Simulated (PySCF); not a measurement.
**From computed data to an observable: chemical shift, span and skew from a shielding tensor**

Al(H)2(OH)(OMe2) (C₂H₉AlO₂), SMILES COC.[OH][AlH2] (of its parts, which are bonded in the computed structure), neutral, multiplicity 1. Atoms are numbered in the order given.

```xyz
14

Al    -0.7824     0.7279     0.7287
H     -0.3372     0.4994     2.2463
H     -2.2663     0.3040     0.2820
O     -0.0628     2.0524    -0.1416
H     -0.5930     2.6697    -0.6473
C      0.9041    -0.5328    -1.3873
O      0.3399    -0.6927    -0.0942
C      0.2924    -2.0188     0.3943
H      0.3026    -1.0732    -2.1367
H      0.8926     0.5469    -1.5819
H      1.9371    -0.9144    -1.3880
H      1.3061    -2.4494     0.4073
H     -0.3704    -2.6396    -0.2304
H     -0.0961    -1.9736     1.4203
```

Coordinates come from a PBE0-D3(BJ)/def2-SVP optimisation. The structure was generated by enumeration; whether it is a known compound was not checked.

GIAO shieldings from HF/pcSseg-1 in PySCF, non-relativistic, no solvent. The symmetric part of the tensor of C6 has the principal values 109.7, 111.2, 186.9 ppm. The same nucleus in TMS has σ = 192.6 ppm at this level (PySCF, at its B3LYP-D3(BJ)/def2-TZVP geometry).

Work out the isotropic shielding, the ¹³C shift against TMS, the span and the skew.


σ(iso) = (σ11 + σ22 + σ33)/3 = 135.9 ppm. δ = σ(ref) − σ(iso) = 192.6 − (135.9) = 56.7 ppm.
Span Ω = σ33 − σ11 = 77.2 ppm. Skew κ = 3(σ(iso) − σ22)/Ω = 0.96. Tumbling in solution averages the tensor to δ; in a static solid the shielding alone would spread this spin-1/2 line over Ω.
